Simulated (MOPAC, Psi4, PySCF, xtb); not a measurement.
Interaction energy of HCl ··· C6F6 (SMILES Cl and Fc1c(F)c(F)c(F)c(F)c1F). Monomers: optimised at B3LYP-D3(BJ) (def2-TZVP), held rigid. Orientation: a random orientation, not optimised. Only R, the distance of the centres of mass, is varied, so the lowest point isn't the relaxed dimer.

Geometry at R = 5.54 Å (first 2 atoms: monomer A):
```
14

Cl     0.6410     0.0000     0.0000
H     -0.6410     0.0000     0.0000
F     -3.1344     4.9456     2.2340
C     -2.4902     4.9602     1.0690
C     -2.0539     3.7706     0.5018
F     -2.2797     2.6149     1.1228
C     -1.3821     3.7867    -0.7130
F     -0.9629     2.6468    -1.2584
C     -1.1470     4.9921    -1.3601
F     -0.5027     5.0063    -2.5251
C     -1.5833     6.1816    -0.7929
F     -1.3574     7.3373    -1.4139
C     -2.2551     6.1656     0.4219
F     -2.6743     7.3056     0.9672
```

Computed with: RKS-BP86/6-31G* = restricted BP86/6-31G*, spherical d, no counterpoise correction in PySCF; GFN1-xTB (xtb); PM6, restricted, heats of formation (MOPAC); SAPT0/jun-cc-pVDZ, frozen core (Psi4).

Interaction energies in kcal/mol; the last columns give the difference from SAPT0:

| R / Å | RKS-BP86/6-31G* | GFN1-xTB | PM6 | SAPT0/jun-cc-pVDZ | RKS-BP86/6-31G* − SAPT0/jun-cc-pVDZ | GFN1-xTB − SAPT0/jun-cc-pVDZ | PM6 − SAPT0/jun-cc-pVDZ |
|---|---|---|---|---|---|---|---|
| 4.93 | 2.01 | -0.66 | -0.14 | 1.97 | 0.04 | -2.63 | -2.11 |
| 5.18 | 0.47 | -1.14 | -0.54 | 0.22 | 0.24 | -1.36 | -0.77 |
| 5.30 | 0.15 | -1.14 | -0.42 | -0.17 | 0.31 | -0.98 | -0.26 |
| 5.54 | -0.09 | -1.01 | -0.20 | -0.51 | 0.41 | -0.51 | 0.30 |
| 5.71 | -0.12 | -0.89 | -0.16 | -0.56 | 0.45 | -0.33 | 0.41 |
| 5.94 | -0.10 | -0.75 | -0.16 | -0.54 | 0.45 | -0.20 | 0.39 |
| 6.27 | -0.07 | -0.58 | -0.14 | -0.44 | 0.37 | -0.13 | 0.30 |
| 6.57 | -0.08 | -0.46 | -0.11 | -0.35 | 0.28 | -0.10 | 0.24 |
| 7.08 | -0.08 | -0.31 | -0.07 | -0.24 | 0.16 | -0.07 | 0.16 |
| 7.73 | -0.06 | -0.20 | -0.05 | -0.15 | 0.09 | -0.05 | 0.10 |
| 8.72 | -0.04 | -0.11 | -0.03 | -0.08 | 0.04 | -0.02 | 0.05 |
| 10.00 | -0.03 | -0.05 | -0.01 | -0.04 | 0.01 | -0.01 | 0.03 |

RKS-BP86/6-31G* is furthest from SAPT0/jun-cc-pVDZ at 5.71 (0.45 kcal/mol, above); its mean absolute difference over the points is 0.24 kcal/mol.

GFN1-xTB is furthest from SAPT0/jun-cc-pVDZ at 4.93 (-2.63 kcal/mol, below); its mean absolute difference over the points is 0.53 kcal/mol.

PM6 is furthest from SAPT0/jun-cc-pVDZ at 4.93 (-2.11 kcal/mol, below); its mean absolute difference over the points is 0.43 kcal/mol.
